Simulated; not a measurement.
Input (wB97X-V/def2-TZVP):

Input:
```yaml
crystal:
  periodic: [false, false, false]
  atoms:
    - {symbol: In, position_ang: [-0.00000000, -0.00000000, -1.45691039]}
    - {symbol: I, position_ang: [0.00000000, 0.00000000, 1.34695489]}
basis:
  gaussian:
    orbitals: def2-TZVP
hamiltonian:
  xc: {name: wB97X-V}
relax: {f_tol: 0.003, max_steps: 100}
```

End of the output:

```
the calculation of the forces begins
reference -13276.09749158 eV, -487.8875839535 hartree; 23, 23 occupied and 77, 77 virtual orbitals, 841 factors
relax step   3: F+E_penalty+E_count = -13276.09749311 eV  Δ(F+E_penalty+E_count) = -2.730e-5 eV  max|allowed force component| = 1.619e-3 eV/Å  Δτ_max = 0.0015 Å  (36 SCF iters, accepted)
integrals: 0.05 GiB planned
841 factors; their error is unknown
integrals: 0.08 GiB planned
210 factors; integrals over basis functions are off by at most 1.3e-5 eV
mean field: 0.42 GiB planned
mean field -13276.09749311 eV, -487.8875840098 hartree, gradient 1.3e-5 eV, S^2 0.000000; 1 other end points of the search recorded, 0 dependent functions left out
the calculation of the forces begins
reference -13276.09749158 eV, -487.8875839535 hartree; 23, 23 occupied and 77, 77 virtual orbitals, 841 factors
Total energy: -13276.09749158 eV, -487.8875839535 hartree
Atom 0 at    -0.000000     0.000000    -1.434234 Å, force     0.000000    -0.000000    -0.001619 eV/Å
Atom 1 at     0.000000    -0.000000     1.324279 Å, force     0.000000    -0.000000     0.001619 eV/Å
Dipole moment:    -0.000000    -0.000000    -0.760071 e Å
```
